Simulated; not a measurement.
Program: an electronic-structure code.

The input (input.yaml):

```yaml
crystal:
  periodic: [false, false, false]
  atoms:
    - { symbol: C, position_ang: [-0.41621, 1.350032, -1.136999] }
    - { symbol: Si, position_ang: [0.480669, 0.034535, -0.488311] }
    - { symbol: C, position_ang: [0.035141, -0.790701, 1.153673] }
    - { symbol: Cl, position_ang: [-0.292025, -2.553193, 0.866998] }
    - { symbol: H, position_ang: [-0.151114, 1.821826, -2.095742] }
    - { symbol: H, position_ang: [-1.293317, 1.770861, -0.620095] }
    - { symbol: H, position_ang: [1.66296, -0.574506, -1.169519] }
    - { symbol: H, position_ang: [-0.875635, -0.333006, 1.587629] }
    - { symbol: H, position_ang: [0.849543, -0.725858, 1.902366] }
basis:
  gaussian: { orbitals: def2-SVP }
hamiltonian:
  xc: pbe
  dispersion: d4
neb:
  order_check: false
  images: 5
  f_tol: 0.05
  max_iterations: 8
  initial_path: linear
  final_atoms:
    - { symbol: C, position_ang: [-0.11858208, 1.51088865, -0.99463058] }
    - { symbol: Si, position_ang: [0.13065598, -0.15598288, -0.65583892] }
    - { symbol: C, position_ang: [-0.17137075, -0.90289984, 1.05439715] }
    - { symbol: Cl, position_ang: [1.36856837, -1.6480762, 1.6622149] }
    - { symbol: H, position_ang: [0.06429692, 1.94001458, -1.99221235] }
    - { symbol: H, position_ang: [-0.47073148, 2.21668356, -0.22556454] }
    - { symbol: H, position_ang: [0.62614242, -1.13944716, -1.66616948] }
    - { symbol: H, position_ang: [-0.94083747, -1.7003952, 1.04557348] }
    - { symbol: H, position_ang: [-0.48812992, -0.12079551, 1.77223034] }
  optimiser: quickmin
```

Command:

```bash
$ dft run input.yaml --threads 1 --pin off --max-ram 2048MiB --backend cpu --events-out ev --progress --plain --runs-dir out
```

Task: Does this input run?

Result: The input was rejected before any iteration.

```
Error: YAML parse error: error: line 34 column 14: unknown variant `quickmin`, expected one of quadratic_models, fire, lbfgs
  --> <input>:34:14
   |
32 |     - { symbol: H, position_ang: [-0.94083747, -1.7003952, 1.04557348] }
33 |     - { symbol: H, position_ang: [-0.48812992, -0.12079551, 1.77223034] }
34 |   optimiser: quickmin
   |              ^ unknown variant `quickmin`, expected one of quadratic_models, fire, lbfgs
```

Time and hardware: the PBE-D4/def2-SVP path search behind this (9 atoms in its input) lasted 0.02 s of wall time on one thread of Arm Neoverse V2. The host was shared, and the program was a development build.
